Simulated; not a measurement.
**Cost against result**

Saddle point of C2H9AlSi, singlet (C₂H₉AlSi ([CH3][Al]([CH3])[SiH3]) → C₂H₉AlSi ([CH3][AlH][CH2][SiH3]); bonds formed: Al1–H4, Si2–C3; bonds broken: Al1–Si2, C3–H4), PBE0-D4/def2-TZVP structure:

```
13
angstrom
Al -0.7035 -0.1618 -0.3112
Si 1.1284 0.3515 1.5322
C -0.6274 -1.9870 -0.1111
H 0.8084 -0.7954 0.2762
C -0.8423 1.2840 -1.6096
H 0.5203 1.6573 1.9316
H 2.5227 0.6537 1.1150
H 1.1292 -0.5651 2.6985
H -1.0105 -2.7765 -0.7591
H -0.3311 -2.3757 0.8627
H -1.3552 2.1568 -1.1984
H -1.3923 0.9538 -2.4951
H 0.1534 1.6043 -1.9313
```

Barriers are electronic and count from the start structure reached by relaxing down the imaginary mode.

Program: an electronic-structure code. Basis: as named in each row. Cores are frozen in the correlated methods. B3LYP uses VWN-RPA correlation. Extrapolation: Hartree–Fock as exp(−7.88 √X), correlation as X^−2.97.

Times are rough, for one single point on 4 threads of a shared host (Arm Neoverse N1).

The estimate by CCSD(T) at an estimated basis limit (MP2 extrapolated from triple and quadruple zeta, plus CCSD(T) − MP2 in triple zeta) is 297.6 kJ/mol.

```json
{"method": "HF", "basis": "STO-3G", "time (s)": "under 1", "barrier (kJ/mol)": "674.7", "method less estimate": "377.1"}
{"method": "PBE-D4", "basis": "STO-3G", "time (s)": "under 1", "barrier (kJ/mol)": "445.9", "method less estimate": "148.2"}
{"method": "SPW92", "basis": "def2-SVP", "time (s)": "under 1", "barrier (kJ/mol)": "264.7", "method less estimate": "-33.0"}
{"method": "B3LYP-D4", "basis": "6-31G", "time (s)": "1", "barrier (kJ/mol)": "337.2", "method less estimate": "39.6"}
{"method": "PBE-D4", "basis": "def2-SVP", "time (s)": "1", "barrier (kJ/mol)": "273.9", "method less estimate": "-23.7"}
{"method": "PBE0-D4", "basis": "def2-SVP", "time (s)": "2", "barrier (kJ/mol)": "305.3", "method less estimate": "7.7"}
{"method": "SPW92", "basis": "def2-TZVPP", "time (s)": "2", "barrier (kJ/mol)": "257.3", "method less estimate": "-40.3"}
{"method": "PBE-D4", "basis": "def2-TZVPP", "time (s)": "4", "barrier (kJ/mol)": "268.0", "method less estimate": "-29.6"}
{"method": "BLYP-D4", "basis": "def2-TZVPP", "time (s)": "4", "barrier (kJ/mol)": "269.7", "method less estimate": "-27.9"}
{"method": "B3LYP-D4", "basis": "def2-TZVPP", "time (s)": "5", "barrier (kJ/mol)": "294.3", "method less estimate": "-3.4"}
{"method": "BHLYP-D4", "basis": "def2-TZVPP", "time (s)": "5", "barrier (kJ/mol)": "327.8", "method less estimate": "30.2"}
{"method": "PBE0-D4", "basis": "def2-TZVPP", "time (s)": "5", "barrier (kJ/mol)": "297.7", "method less estimate": "0.1"}
{"method": "CAM-B3LYP-D4", "basis": "def2-TZVPP", "time (s)": "6", "barrier (kJ/mol)": "315.1", "method less estimate": "17.5"}
{"method": "CCSD(T)", "basis": "def2-SVP", "time (s)": "6", "barrier (kJ/mol)": "306.8", "method less estimate": "9.2"}
{"method": "wB97M-V", "basis": "def2-SVP", "time (s)": "8", "barrier (kJ/mol)": "315.9", "method less estimate": "18.3"}
{"method": "r2SCAN-D4", "basis": "def2-TZVPP", "time (s)": "8", "barrier (kJ/mol)": "281.6", "method less estimate": "-16.1"}
{"method": "r2SCAN0-D4", "basis": "def2-TZVPP", "time (s)": "8", "barrier (kJ/mol)": "303.9", "method less estimate": "6.3"}
{"method": "PBE-QIDH", "basis": "def2-TZVPP", "time (s)": "10", "barrier (kJ/mol)": "312.8", "method less estimate": "15.2"}
{"method": "RPA on PBE", "basis": "def2-TZVPP", "time (s)": "10", "barrier (kJ/mol)": "292.9", "method less estimate": "-4.7"}
{"method": "B2PLYP", "basis": "def2-TZVPP", "time (s)": "11", "barrier (kJ/mol)": "299.2", "method less estimate": "1.6"}
{"method": "wB97X-V", "basis": "def2-TZVPP", "time (s)": "14", "barrier (kJ/mol)": "325.0", "method less estimate": "27.3"}
{"method": "wB97M-V", "basis": "def2-TZVPP", "time (s)": "16", "barrier (kJ/mol)": "308.2", "method less estimate": "10.5"}
{"method": "B97M-V", "basis": "def2-TZVPP", "time (s)": "18", "barrier (kJ/mol)": "288.8", "method less estimate": "-8.8"}
{"method": "MP2", "basis": "def2-QZVPP", "time (s)": "48", "barrier (kJ/mol)": "298.3", "method less estimate": "0.7"}
{"method": "CCSD(T)", "basis": "def2-TZVPP", "time (s)": "190", "barrier (kJ/mol)": "299.3", "method less estimate": "1.7"}
```

All methods are single points on the PBE0-D4 structures.

T1 diagnostic: at most 0.015. The restricted Hartree–Fock reference is unstable towards an unrestricted one at one or more of these structures. A large double-excitation amplitude points to some diradical character; no triplet was computed.

Labels in which every atom is bracketed show which atoms are joined, not bond orders.
